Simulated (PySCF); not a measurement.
This script is equivalent to a calculation on Po⁺ (polonium, charge +1).

```python
from pyscf import gto, scf, dft, mp, cc
import basis_set_exchange as bse
mol = gto.M(atom="Po 0 0 0", charge=1, spin=3, symmetry="D2h",
            basis=gto.basis.parse(bse.get_basis("aug-cc-pwCVTZ-DK3", elements=["Po"], fmt="nwchem", augment_diffuse=1)),
            nucmod="G")
mf = dft.UKS(mol, xc="PBE").sfx2c1e()
mf.irrep_nelec = {'Ag': (12, 12), 'B1g': (3, 3), 'B2g': (3, 3), 'B3g': (3, 3), 'Au': (1, 1), 'B1u': (7, 6), 'B2u': (7, 6), 'B3u': (7, 6)}
mf.kernel()
```

Problem. What total energy does it give?

Solution. -22195.45 hartree (calculated).

Problem. Which occupied shell lies highest, and where?

Solution. 6p α, at -13.818 eV.

Problem. What is ⟨S²⟩, and what would a pure spin state give?

Solution. 3.751, against 3.75.

Spin-orbit coupling, which splits the p, d and f shells strongly at this Z, is absent. Spin-orbit coupling is strong in this species (close to jj coupling), so the high-spin LS determinant is a model state, not a physical level.
